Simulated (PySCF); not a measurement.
Someone meant to run PBE0/def2-SVP, IEF-PCM(water) (PySCF) on CH5B (SMILES BC), singlet, geometry from GFN2-xTB.

PySCF was given this input:
```python
from pyscf import gto, scf, dft, solvent

mol = gto.Mole()
mol.atom = '''
    B    -0.44075724   -0.75569466    0.11250885
    H    -0.01483367   -1.58802239    0.81587872
    H    -1.48355428   -0.91161405   -0.39461340
    C     0.35060097    0.57673827   -0.10311864
    H     0.02676563    1.26975331    0.67704735
    H     0.14387905    1.06964199   -1.05021533
    H     1.42792363    0.47828483    0.00807024
'''
mol.basis = 'def2-svp'
mol.verbose = 4
mol.build()

mf = dft.RKS(mol)
mf.xc = 'pbe0'
mf = mf.PCM()
mf.with_solvent.method = 'IEF-PCM'
mf.with_solvent.eps = 'water'
mf.kernel()
```

The log (banner, timings and long lists left out):

```
DIIS = <class 'pyscf.scf.diis.CDIIS'>
diis_start_cycle = 1
diis_space = 8
diis_damp = 0
SCF conv_tol = 1e-09
SCF conv_tol_grad = None
SCF max_cycles = 50
direct_scf = True
direct_scf_tol = 1e-13
XC library pyscf.dft.libxc version 7.1.2
    S. Lehtola, C. Steigemann, M. J. T. Oliveira, and M. A. L. Marques,  SoftwareX 7, 1–5 (2018)
XC functionals = pbe0
    C. Adamo and V. Barone,  J. Chem. Phys. 110, 6158 (1999)
    M. Ernzerhof and G. E. Scuseria,  J. Chem. Phys. 110, 5029 (1999)
radial grids:
    Treutler-Ahlrichs [JCP 102, 346 (1995); DOI:10.1063/1.469408] (M4) radial grids

becke partition: Becke, JCP 88, 2547 (1988); DOI:10.1063/1.454033
pruning grids: <function nwchem_prune>
grids dens level: 3
symmetrized grids: False
atomic radii adjust function: <function treutler_atomic_radii_adjust>
small_rho_cutoff = 0
******** <class 'pyscf.solvent.pcm.PCM'> (In testing) ********

WARN: PCM is an experimental feature. It is still in testing.
Features and APIs may be changed in the future.

lebedev_order = 29 (302 grids per sphere)
eps = water
frozen = False
Set gradient conv threshold to 3.16228e-05
Initial guess from minao.
tot grids = 77208
Traceback (most recent call last):
  File "input.py", line 22, in <module>
  File "<string>", line 2, in kernel
  File "site-packages/pyscf/scf/hf.py", line 2099, in scf
  File "site-packages/pyscf/scf/hf.py", line 132, in kernel
  File "site-packages/pyscf/solvent/_attach_solvent.py", line 88, in get_veff
  File "site-packages/pyscf/solvent/ddcosmo.py", line 764, in kernel
  File "site-packages/pyscf/solvent/pcm.py", line 470, in _get_vind
  File "site-packages/pyscf/solvent/pcm.py", line 433, in build
TypeError: unsupported operand type(s) for -: 'str' and 'float'
```

Task: What went wrong, and how is it mended?

Result: Eps was given the solvent's name. The program stops before any SCF cycle: `TypeError: unsupported operand type(s) for -: 'str' and 'float'`. Mend: 78.3553.
```diff
 mf.with_solvent.method = 'IEF-PCM'
-mf.with_solvent.eps = 'water'
+mf.with_solvent.eps = 78.3553
 mf.kernel()
```
The mended run converges to -65.79401 Eh.
